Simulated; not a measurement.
Reactions of C2H5Cl2Ga (`C[CH2][Ga]([Cl])[Cl]`).

Computed with an electronic-structure code on PBE0-D4/def2-TZVP structures; ΔE is electronic, products minus reactants. CCSD(T)/CBS adds triple-zeta CCSD(T) − MP2 to the extrapolated MP2 energy (def2 sets, frozen cores). This one scheme is used for every species. def2 core potentials past Kr. For Ga, I outer-core shells are correlated without core-valence functions, which leaves a few kJ/mol of doubt a bond. Scalar relativity is left out up to krypton. One conformer a species, not always the lowest. Close contacts that the SMILES don't draw, and that count in the energies: Cl···B 2.13 Å in `BC(Cl)CC`.

Problem. Order these by ΔE at CCSD(T)/CBS, lowest first. (Estimate.)
A. `C[CH2][Ga]([Cl])[Cl]` + H₂O → `[OH][Ga]([Cl])[Cl]` + ethane
B. `C[CH2][Ga]([Cl])[Cl]` + `ClCCI` → `[Cl][Ga]([Cl])[I]` + `CCCCCl`
C. `C[CH2][Ga]([Cl])[Cl]` + `N[Si](N)([SiH3])Cl` → `[SiH3][Ga]([Cl])[Cl]` + `CC[Si](N)(N)Cl`
D. `C[CH2][Ga]([Cl])[Cl]` + `O=C/C=C\O` → `[Cl][Ga-]1([Cl])[O]C=CC=[O+]1` + ethane
E. `C[CH2][Ga]([Cl])[Cl]` + `BCCl` → `BC(Cl)CC` + `[Cl][GaH][Cl]`
F. `C[CH2][Ga]([Cl])[Cl]` + `O[SiH2]S` → `CO[SiH2]S` + `[CH3][Ga]([Cl])[Cl]`
G. `C[CH2][Ga]([Cl])[Cl]` + `COC(C)C` → `C[CH2][Ga]([Cl])[O]C(C)C` + `CCl`

Solution. D (-1.67 eV), B (-1.28 eV), A (-0.51 eV), C (-0.39 eV), E (+0.16 eV), G (+0.40 eV), F (+0.55 eV).

Largest T1 diagnostic: 0.018, for `O=C/C=C\O`.

Wall-clock times of runs on species here: PBE0-D4/def2-TZVP vibrational analysis (17 runs), 0.8 s to 3.9 min each. They ran on 2 to 4 threads of various AMD EPYC, Arm Neoverse and Intel Xeon processors (where recorded), plus one NVIDIA H100 GPU for 3 of the runs. Some shared hosts and GPUs; development build.
